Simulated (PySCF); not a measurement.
Isomers of C6H12OSi2, one GFN2-xTB conformer each. Single-point energies are computed at PBE0/pcSseg-1 (PySCF, gas phase, no added dispersion term), electronic only.

```json
{"SMILES": "CC#C[SiH2]O[SiH2]C1CC1", "GFN2-xTB relative energy (kJ/mol)": "0.0"}
{"SMILES": "C#C[Si@]1(C)C[C@H](O[SiH3])C1", "GFN2-xTB relative energy (kJ/mol)": "187.2"}
{"SMILES": "C=CC[C@]1([SiH3])C=CO[SiH2]1", "GFN2-xTB relative energy (kJ/mol)": "80.2"}
```

Conformers: `[CH3:1][C:2]#[C:3][SiH2:4][O:5][SiH2:6][CH:7]1[CH2:8][CH2:9]1` with C3–Si4–O5–Si6 11°, Si4–O5–Si6–C7 24°, O5–Si6–C7–C8 115°; `[CH:1]#[C:2][Si@:3]1([CH3:4])[CH2:5][C@H:6]([O:7][SiH3:8])[CH2:9]1` with C5–C6–O7–Si8 67°, C2–Si3–C5–C6 -122°, Si3–C5–C6–O7 132°, C5–C6–C9–Si3 -12°, C2–Si3–C9–C6 121°; `[CH2:1]=[CH:2][CH2:3][C@:4]1([SiH3:5])[CH:6]=[CH:7][O:8][SiH2:9]1` with C1–C2–C3–C4 112°, C2–C3–C4–Si5 60°.

**Question.** What does PBE0/pcSseg-1 give for the same structures?

**Answer.** 
```csv
SMILES,PBE0/pcSseg-1 E (Eh),PBE0/pcSseg-1 (kJ/mol),GFN2-xTB (kJ/mol),point group
CC#C[SiH2]O[SiH2]C1CC1,-889.39817,0.0,0.0,C1
C=CC[C@]1([SiH3])C=CO[SiH2]1,-889.37176,69.3,80.2,C1
C#C[Si@]1(C)C[C@H](O[SiH3])C1,-889.35564,111.6,187.2,C1
```

Both levels put the same isomer lowest; measured from each level's own lowest isomer, the values differ by up to 75.6 kJ/mol (C#C[Si@]1(C)C[C@H](O[SiH3])C1: 187.2 against 111.6). As drawn, the lowest has a three-membered ring, which the highest lacks; the highest has a four-membered ring, which the lowest lacks.

**Question.** Which frontier levels, dipoles and rotational constants go with these structures?

**Answer.** 
```
                       SMILES  HOMO (eV, PBE0/pcSseg-1)  LUMO (eV)  dipole (D)       A, B, C (MHz)
       CC#C[SiH2]O[SiH2]C1CC1                     -7.74      -0.14        2.50  1303, 687.2, 488.5
 C=CC[C@]1([SiH3])C=CO[SiH2]1                     -6.48      -0.05        0.93  1631, 909.6, 764.7
C#C[Si@]1(C)C[C@H](O[SiH3])C1                     -7.60      -0.12        1.53  2207, 568.1, 506.3
```

Timing: 3 timed runs behind this (PBE0/pcSseg-1 NMR shielding; inputs of 21 atoms) took 46 s to 3.1 min of wall time each, on one thread of Arm Neoverse V1 or Intel Xeon at 2.5 GHz (where recorded). Some hosts were shared with other jobs, which can slow a run.
